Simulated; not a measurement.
`BC(C)(C)Cl` + `[CH3][Al]([F])[SH]` → `C[S][Al]([CH3])[F]` + `BC(C)Cl`  (substitution at a C–C bond)

Calculated with an electronic-structure code (gas phase, PBE0-D4/def2-TZVP geometries, no zero-point term in ΔE). CCSD(T)/CBS is the MP2 limit (def2-TZVPP, def2-QZVPP) plus CCSD(T) − MP2 in def2-TZVPP, frozen cores. Functionals use def2-TZVPP. Each species was taken in one conformer, which may not be the lowest. Close contacts that the SMILES don't draw, and that count in the energies: Cl···B 2.09 Å in `BC(C)(C)Cl`; Cl···B 2.13 Å in `BC(C)Cl`.

```tsv
level	ΔE (kcal/mol)	difference from CCSD(T)/CBS
PBE0-D4	8.6	-0.6
ωB97X-V	8.8	-0.4
B2PLYP	8.6	-0.6
PBE	7.9	-1.3
HF/def2-TZVPP	8.0	-1.2
CCSD(T)/def2-TZVPP	9.7	0.5
MP2/def2-QZVPP	9.6	0.4
HF/CBS(def2)	7.9	-1.3
MP2/CBS(def2)	9.4	0.2
CCSD/CBS(def2)	9.0	-0.2
CCSD(T)/CBS	9.2	0
```

Largest T1 diagnostic among the species: 0.011.

In def2-TZVPP, CCSD(T) changes the Hartree–Fock value by +1.8 kcal/mol (the triples alone add +0.2 kcal/mol) and MP2 changes it by +2.0 kcal/mol.

CCSD(T)/CBS has its own doubt, a few kJ/mol and more with outer-core shells, so smaller differences from it don't rank the levels.

Wall-clock times of runs on species here (8 to 13 atoms): PBE0-D4/def2-TZVPP single point (4 runs), 1.4 to 6 s each; CCSD(T)/def2-TZVPP single point (4 runs), 39 s to 3.4 min each. They ran on 2 to 4 threads of various AMD EPYC and Arm Neoverse processors (where recorded). Some hosts were shared, and the program was a development build.
